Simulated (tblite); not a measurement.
Species: C6H6ClSi (doublet state).
Numbering: `[SiH2:1][c:2]1[cH:3][cH:4][cH:5][c:6]([Cl:7])[cH:8]1` (hydrogens: H9, H10 on Si1; H11 on C3; H12 on C4; H13 on C5; H14 on C8)

Structure used (GFN2-xTB), in Å, numbered top down from 1:
```
atom  x, y, z in Å
Si1    2.6464    0.1371   -0.1025
C2     0.8173    0.0130   -0.0293
C3     0.1670   -1.2346   -0.0251
C4    -1.2060   -1.3214    0.0060
C5    -1.9902   -0.1748    0.0341
C6    -1.3558    1.0604    0.0288
Cl7   -2.3195    2.5030    0.0665
C8     0.0161    1.1686   -0.0036
H9     3.2893    1.4303   -0.0050
H10    3.4489   -1.0654   -0.0152
H11    0.7610   -2.1371   -0.0425
H12   -1.6860   -2.2892    0.0092
H13   -3.0658   -0.2356    0.0615
H14    0.4765    2.1452   -0.0051
```

Structure optimised with GFN2-xTB, isolated species. This method treats the open shell by occupation alone, without spin polarisation.

Take the most abundant isotopes and a rigid rotor. 

(1) Give the principal moments of inertia and the rotational constants in MHz.

(2) Classify the top.

(3) Is it planar, by Δ = Ic − Ia − Ib?

(4) List the rotational levels J(Ka,Kc) to J = 3 (cm⁻¹).

Answers

(1) Ia = 181.00, Ib = 577.38, Ic = 758.33 u·Å²; 505379 MHz·u·Å²/I gives A = 2792, B = 875.3, C = 666.4 MHz.

(2) An asymmetric top. Ray's parameter κ = (2B − A − C)/(A − C) = -0.803; −1 is the prolate and +1 the oblate limit.

(3) Not planar: Δ = Ic − Ia − Ib = -0.05 u·Å². For a rigid frame Δ = −2 Σ m c², so Σ m c² = 0.03 u·Å² lies off the ab plane: 0.02 from hydrogen and 0.01 from heavier atoms. The atom farthest from that plane is 0.11 Å away.

(4) Above 0(0,0):
J = 1: 1(0,1) 0.0514, 1(1,1) 0.1154, 1(1,0) 0.1223
J = 2: 2(0,2) 0.1537, 2(1,2) 0.2113, 2(1,1) 0.2322, 2(2,1) 0.4240, 2(2,0) 0.4245
J = 3: 3(0,3) 0.3059, 3(1,3) 0.3548, 3(1,2) 0.3965, 3(2,2) 0.5782, 3(2,1) 0.5809, 3(3,1) 0.9157, 3(3,0) 0.9157

For this open shell read J as N, the rotation without spin; fine and hyperfine splittings come on top. Its GFN2-xTB frequencies are all real (lowest 105 cm⁻¹). Constants of a rigid frame at the computed geometry: no zero-point averaging, no centrifugal distortion.

Wall time of the runs with 14 atoms in the input: GFN2-xTB harmonic vibrations run, 0.33 s; GFN2-xTB geometry optimisation, 0.34 s. They ran on one thread of AMD EPYC 9R45. The times give a sense of scale, and aren't a controlled comparison. The hosts were shared with other jobs.
